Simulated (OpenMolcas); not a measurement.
**At V: the spin-orbit constant, worked from levels**

| Item | Value |
| --- | --- |
| Program | OpenMolcas 26.06 |
| Basis | ANO-R3 [9s8p6d3f3g2h] |
| Scalar Hamiltonian | X2C, finite nucleus |
| Active space | 1 electron in 9 orbitals (RAS2 6p; RAS3 6d 7s, at most 1 electron) |
| State averaging | 2S+1 = 2 odd, 3 roots; 2S+1 = 2 even, 6 roots |
| Spin-orbit coupling | state interaction with AMFI integrals over the reference wave functions, term energies averaged over their components |

Methods: RASSCF; SS-RASPT2, IPEA 0.25 Eh, imaginary shift 0.1 Eh (closed shells correlated: 5d 6s).

**The spin-orbit constant.** For the Hund term 2P* of p1, E(J) = (A/2) J(J+1) + constant and ζ = 2S·A = A. From J = 1/2 to J = 3/2 the energy changes by 1.5 A.

| Source | E(3/2) - E(1/2) | A | ζ |
| --- | --- | --- | --- |
| RASSCF | 30972.8 | 20648.5 | 20649 |
| SS-RASPT2 | 30972.8 | 20648.5 | 20649 |

All in cm-1. Both methods take the spin-orbit matrix elements from the reference wave functions, so the second can move ζ only through the term energies and any multistate remixing.

Spin-orbit splittings of 6p shells tend to come out small when the coupling is added on scalar orbitals. With one active electron the reference holds no correlation, so core polarisation is missing (holds for RASSCF). With one active electron, CASPT2 adds the correlation within the correlated inactive shells and between them and that electron, and leaves the splitting within a term as the reference gives it (holds for SS-RASPT2). Levels of configurations outside the active space are missing.

* marks odd parity.

Time and hardware: of two timed runs behind this, the shorter needed 10 s of wall time and the longer 31 s, on one thread (processor not recorded). Launch command: `OMP_NUM_THREADS=1 MOLCAS_MEM=1689 MOLCAS_PROJECT=a pymolcas a.inp > a.log`.
